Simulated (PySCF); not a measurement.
PySCF input (MN15/def2-TZVPD):

```python
from pyscf import gto, scf, dft

mol = gto.M(
    atom='''
    Al   -0.00000000   -0.00000000   -0.12227900
    H     0.00000000    0.00000000    1.58962694
    ''',
    basis='def2-tzvpd',
    charge=-1,
    spin=1,
    symmetry='C2v',
    verbose=4,
)

mf = dft.UKS(mol, xc='mn15').density_fit(auxbasis='def2-universal-jkfit')
mf.grids.level = 4
mf.conv_tol = 1e-9
mf.max_cycle = 100
mf.max_memory = 1500
mf.kernel()
if not mf.converged:
    mf = mf.newton()
    mf.kernel(mf.make_rdm1())
mf.analyze()
```

Output:

```
PySCF version 2.14.0

[INPUT] verbose = 4
[INPUT] num. atoms = 2
[INPUT] num. electrons = 15
[INPUT] charge = -1
[INPUT] spin (= nelec alpha-beta = 2S) = 1
[INPUT] symmetry C2v subgroup None
[INPUT] Mole.unit = angstrom
[INPUT] Symbol           X                Y                Z      unit          X                Y                Z       unit  Magmom
[INPUT]  1 Al     0.000000000000   0.000000000000  -0.122279000000 AA    0.000000000000   0.000000000000  -0.231073820786 Bohr   0.0
[INPUT]  2 H      0.000000000000   0.000000000000   1.589626940000 AA    0.000000000000   0.000000000000   3.003959556830 Bohr   0.0

nuclear repulsion = 4.01850567909122
point group symmetry = Coov, use subgroup C2v
symmetry origin: [ 0.00000000e+00  0.00000000e+00 -8.09882624e-09]
symmetry axis x: [1. 0. 0.]
symmetry axis y: [0. 1. 0.]
symmetry axis z: [0. 0. 1.]
num. orbitals of irrep A1 = 24
num. orbitals of irrep A2 = 4
num. orbitals of irrep B1 = 12
num. orbitals of irrep B2 = 12
number of shells = 20
number of NR pGTOs = 80
number of NR cGTOs = 52
basis = def2-tzvpd
ecp = {}

******** <class 'pyscf.df.df_jk.DFSymAdaptedUKS'> ********
method = DFSymAdaptedUKS
initial guess = minao
damping factor = 0
level_shift factor = 0
DIIS = <class 'pyscf.scf.diis.CDIIS'>
diis_start_cycle = 1
diis_space = 8
diis_damp = 0
SCF conv_tol = 1e-09
SCF conv_tol_grad = None
SCF max_cycles = 100
direct_scf = False
number electrons alpha = 8  beta = 7
XC library pyscf.dft.libxc version 7.1.2
    S. Lehtola, C. Steigemann, M. J. T. Oliveira, and M. A. L. Marques,  SoftwareX 7, 1–5 (2018)
XC functionals = mn15
    H. S. Yu, X. He, S. L. Li, and D. G. Truhlar,  Chem. Sci. 7, 5032–5051 (2016)
    H. S. Yu, X. He, S. L. Li, and D. G. Truhlar,  Chem. Sci. 7, 5032–5051 (2016)
radial grids:
    Treutler-Ahlrichs [JCP 102, 346 (1995); DOI:10.1063/1.469408] (M4) radial grids

becke partition: Becke, JCP 88, 2547 (1988); DOI:10.1063/1.454033
pruning grids: <function nwchem_prune>
grids dens level: 4
symmetrized grids: C2v
atomic radii adjust function: <function treutler_atomic_radii_adjust>
small_rho_cutoff = 0
Freeze 0 electrons in irreps []
    15 free electrons in irreps A1 A2 B1 B2
Set gradient conv threshold to 3.16228e-05
[...]
beta  HOMO (A1) = -0.0151016779803594  LUMO (B2) = 0.143258553490383
  HOMO = 0.0679676996477  LUMO = 0.134890146286  gap/eV = 1.82105
Extra cycle  E= -242.875553014436  delta_E= -3.82e-11  |g|= 1.84e-06  |ddm|= 2.89e-05
converged SCF energy = -242.875553014436  <S^2> = 0.75540226  2S+1 = 2.005395
**** SCF Summaries ****
Total Energy =                        -242.875553014435752
Nuclear Repulsion Energy =               4.018505679091224
One-electron Energy =                 -348.630512455726887
Two-electron Energy =                  101.736453762199929
Two-electron Coulomb Energy =          120.735272209960101
DFT Exchange-Correlation Energy =      -18.998818447760168
HOMO-LUMO gap [eV] =                     1.821052528869102
Wave-function symmetry = B1
alpha occupancy for each irrep:     A1   A2   B1   B2
                                     5    0    2    1
beta  occupancy for each irrep:     A1   A2   B1   B2
                                     5    0    1    1
**** MO energy ****
alpha MO #1 (A1 #1), energy= -55.0215697164158 occ= 1
alpha MO #2 (A1 #2), energy= -3.82919833281117 occ= 1
alpha MO #3 (B2 #1), energy= -2.5153492013069 occ= 1
alpha MO #4 (B1 #1), energy= -2.51250463569179 occ= 1
alpha MO #5 (A1 #3), energy= -2.50743033099397 occ= 1
alpha MO #6 (A1 #4), energy= -0.178702428398948 occ= 1
alpha MO #7 (A1 #5), energy= -0.0278216060246148 occ= 1
alpha MO #8 (B1 #2), energy= 0.0679676996477045 occ= 1
alpha MO #9 (B2 #2), energy= 0.134890146285691 occ= 0
alpha MO #10 (A1 #6), energy= 0.169136169205789 occ= 0
alpha MO #11 (A1 #7), energy= 0.209089776741477 occ= 0
alpha MO #12 (A2 #1), energy= 0.223812302280924 occ= 0
alpha MO #13 (B1 #3), energy= 0.225723511015534 occ= 0
alpha MO #14 (B2 #3), energy= 0.233395398277736 occ= 0
alpha MO #15 (A1 #8), energy= 0.235549959504304 occ= 0
alpha MO #16 (A1 #9), energy= 0.278183388733739 occ= 0
alpha MO #17 (A1 #10), energy= 0.337385531103889 occ= 0
alpha MO #18 (B1 #4), energy= 0.363385058838969 occ= 0
alpha MO #19 (B2 #4), energy= 0.402534367373129 occ= 0
alpha MO #20 (B1 #5), energy= 0.416238603760663 occ= 0
alpha MO #21 (B2 #5), energy= 0.427019041328852 occ= 0
alpha MO #22 (A2 #2), energy= 0.437058305087029 occ= 0
alpha MO #23 (A1 #11), energy= 0.444933433828561 occ= 0
alpha MO #24 (A1 #12), energy= 0.449084719326444 occ= 0
alpha MO #25 (B1 #6), energy= 0.484981648837137 occ= 0
alpha MO #26 (A1 #13), energy= 0.491403042501753 occ= 0
alpha MO #27 (B2 #6), energy= 0.496644267935038 occ= 0
alpha MO #28 (A1 #14), energy= 0.65653414434623 occ= 0
alpha MO #29 (A1 #15), energy= 0.725789023948606 occ= 0
alpha MO #30 (B1 #7), energy= 0.868324913056336 occ= 0
alpha MO #31 (B2 #7), energy= 0.876655414521616 occ= 0
alpha MO #32 (A1 #16), energy= 0.898348999648658 occ= 0
alpha MO #33 (A2 #3), energy= 0.899361399955288 occ= 0
alpha MO #34 (A1 #17), energy= 0.946900634986116 occ= 0
alpha MO #35 (B1 #8), energy= 0.947416292701817 occ= 0
alpha MO #36 (A2 #4), energy= 0.961032761480562 occ= 0
alpha MO #37 (B1 #9), energy= 0.992004228926795 occ= 0
alpha MO #38 (B2 #8), energy= 0.999970767047907 occ= 0
alpha MO #39 (A1 #18), energy= 1.02965693027886 occ= 0
alpha MO #40 (B2 #9), energy= 1.0548945786508 occ= 0
alpha MO #41 (A1 #19), energy= 1.12802844812684 occ= 0
alpha MO #42 (B1 #10), energy= 1.90765804679403 occ= 0
alpha MO #43 (B2 #10), energy= 1.94609451602353 occ= 0
alpha MO #44 (B1 #11), energy= 2.02881118879387 occ= 0
alpha MO #45 (B2 #11), energy= 2.08161040903334 occ= 0
alpha MO #46 (A1 #20), energy= 2.13581234633784 occ= 0
alpha MO #47 (A1 #21), energy= 2.47587386450164 occ= 0
alpha MO #48 (A1 #22), energy= 2.86633684957121 occ= 0
alpha MO #49 (A1 #23), energy= 6.87687871133735 occ= 0
alpha MO #50 (B1 #12), energy= 8.99645063818415 occ= 0
alpha MO #51 (B2 #12), energy= 9.04066683296066 occ= 0
alpha MO #52 (A1 #24), energy= 9.24370273267059 occ= 0
beta  MO #1 (A1 #1), energy= -55.0201075542201 occ= 1
beta  MO #2 (A1 #2), energy= -3.82772671707259 occ= 1
beta  MO #3 (B2 #1), energy= -2.51483972508066 occ= 1
beta  MO #4 (A1 #3), energy= -2.5069760086833 occ= 1
beta  MO #5 (B1 #1), energy= -2.50692450041714 occ= 1
beta  MO #6 (A1 #4), energy= -0.167658938421109 occ= 1
beta  MO #7 (A1 #5), energy= -0.0151016779803594 occ= 1
beta  MO #8 (B2 #2), energy= 0.143258553490383 occ= 0
beta  MO #9 (B1 #2), energy= 0.168317575304694 occ= 0
beta  MO #10 (A1 #6), energy= 0.178259659351216 occ= 0
beta  MO #11 (A1 #7), energy= 0.219531649666992 occ= 0
beta  MO #12 (B2 #3), energy= 0.234829771857038 occ= 0
beta  MO #13 (B1 #3), energy= 0.244557250972732 occ= 0
beta  MO #14 (A2 #1), energy= 0.245915199801396 occ= 0
beta  MO #15 (A1 #8), energy= 0.25056478565722 occ= 0
beta  MO #16 (A1 #9), energy= 0.282273486469604 occ= 0
beta  MO #17 (A1 #10), energy= 0.353432807665277 occ= 0
beta  MO #18 (B2 #4), energy= 0.413173233452017 occ= 0
beta  MO #19 (B1 #4), energy= 0.428939492651036 occ= 0
beta  MO #20 (B2 #5), energy= 0.431548286681097 occ= 0
beta  MO #21 (B1 #5), energy= 0.458611322891097 occ= 0
beta  MO #22 (A1 #11), energy= 0.460009157776701 occ= 0
beta  MO #23 (A2 #2), energy= 0.494995673793008 occ= 0
beta  MO #24 (A1 #12), energy= 0.499970553562596 occ= 0
beta  MO #25 (B2 #6), energy= 0.50206265526108 occ= 0
beta  MO #26 (A1 #13), energy= 0.511680078127714 occ= 0
beta  MO #27 (B1 #6), energy= 0.531801520452206 occ= 0
beta  MO #28 (A1 #14), energy= 0.670889771945621 occ= 0
beta  MO #29 (A1 #15), energy= 0.739480902677824 occ= 0
beta  MO #30 (A1 #16), energy= 0.978785536417114 occ= 0
beta  MO #31 (A2 #3), energy= 0.990486354078724 occ= 0
beta  MO #32 (B2 #7), energy= 0.992996305558581 occ= 0
beta  MO #33 (B2 #8), energy= 1.01415520977682 occ= 0
beta  MO #34 (B1 #7), energy= 1.01656281233902 occ= 0
beta  MO #35 (A1 #17), energy= 1.02583284240899 occ= 0
beta  MO #36 (B1 #8), energy= 1.03997260215867 occ= 0
beta  MO #37 (B2 #9), energy= 1.0533921309715 occ= 0
beta  MO #38 (A2 #4), energy= 1.05411170289837 occ= 0
beta  MO #39 (A1 #18), energy= 1.0716519308252 occ= 0
beta  MO #40 (B1 #9), energy= 1.09437953406833 occ= 0
beta  MO #41 (A1 #19), energy= 1.18389017132879 occ= 0
beta  MO #42 (B2 #10), energy= 1.94001805530709 occ= 0
beta  MO #43 (B1 #10), energy= 1.95996783577731 occ= 0
beta  MO #44 (B2 #11), energy= 2.08224913206027 occ= 0
beta  MO #45 (B1 #11), energy= 2.1200032647079 occ= 0
beta  MO #46 (A1 #20), energy= 2.13038474592043 occ= 0
beta  MO #47 (A1 #21), energy= 2.47305053175651 occ= 0
beta  MO #48 (A1 #22), energy= 2.86664932982277 occ= 0
beta  MO #49 (A1 #23), energy= 6.89013280280067 occ= 0
beta  MO #50 (B2 #12), energy= 9.03827729479236 occ= 0
[...]
```
